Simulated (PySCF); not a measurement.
A GIAO shielding run with PySCF 2.14.0 with density-fitted response routines (density fitting, non-relativistic, gas phase) on SMILES C=C1[SiH2]N(C)C[C@H]1C(N)=O, C₆H₁₂N₂OSi:

```
$ OMP_NUM_THREADS=1 python probes_run.py task.json out

{"job": {"kind": "nmr", "xc": "PBE0", "basis": "pcSseg-1"}, "charge": 0, "multiplicity": 1}
C      0.661408     2.728945     0.164977
C      0.196437     1.491651     0.102200
Si    -1.173292     0.814972    -0.991468
N     -1.013441    -0.752229    -0.288764
C     -1.922665    -1.847710    -0.477442
C     -0.325313    -0.746122     0.988994
C      0.719180     0.373167     0.972411
C      2.052515    -0.070032     0.368750
N      1.931259    -0.813287    -0.750296
O      3.121948     0.239250     0.844113
H      1.443138     3.015155     0.852125
H      0.283387     3.503371    -0.481261
H     -2.437157     1.536858    -0.786564
H     -0.893661     0.673789    -2.424226
H     -1.391798    -2.800746    -0.391007
H     -2.362255    -1.776996    -1.469329
H     -2.731954    -1.843040     0.262392
H     -1.033381    -0.579875     1.813958
H      0.145479    -1.723058     1.153154
H      0.933357     0.727211     1.983974
H      1.024300    -1.026151    -1.131101
H      2.762100    -1.105737    -1.236348
```

Hardware: 1 thread of an Arm Neoverse N1, shared host. The job also computes population analyses, field gradients, ring-centre shieldings.

**Question.** How large is the calculation?

**Answer.** 84 electrons, 237 basis functions and 1240 auxiliary functions.

**Question.** How long does it take, and how much memory does it need?

**Answer.** 110 s of wall time, with 15 SCF cycles and 5 response iterations; peak memory 1.1 GiB. Times on a shared host scatter by some tens of per cent.
